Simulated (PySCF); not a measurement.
C2H2F, doublet (typed; the unrestricted solution is spin-contaminated), geometry from GFN2-xTB.

The PySCF input:
```python
from pyscf import gto, scf

mol = gto.M(
    atom='''
C     0.03831317    0.37748676   -0.00198934
C     1.23935301   -0.08688495   -0.03729312
F    -1.07331666   -0.38169762    0.03330233
H    -0.24782299    1.43729641    0.00433304
H     2.24167587    0.25437132   -0.06835927
''',
    basis='cc-pvtz',
    spin=1,
    verbose=4,
)

mf = scf.UHF(mol)
mf = mf.density_fit(auxbasis='def2-universal-jkfit')
mf.kernel()
```

Problem. What is the computed HOMO energy (DF-HF/cc-pVTZ (PySCF))?

Solution. -10.91 eV

Problem. Give the dipole moment at the level DF-HF/cc-pVTZ.

Solution. 2.10 D

Problem. What <S^2> does DF-HF/cc-pVTZ give?

Solution. 0.907

These values belong to the state on which the SCF converged, which isn't shown to be the lowest.
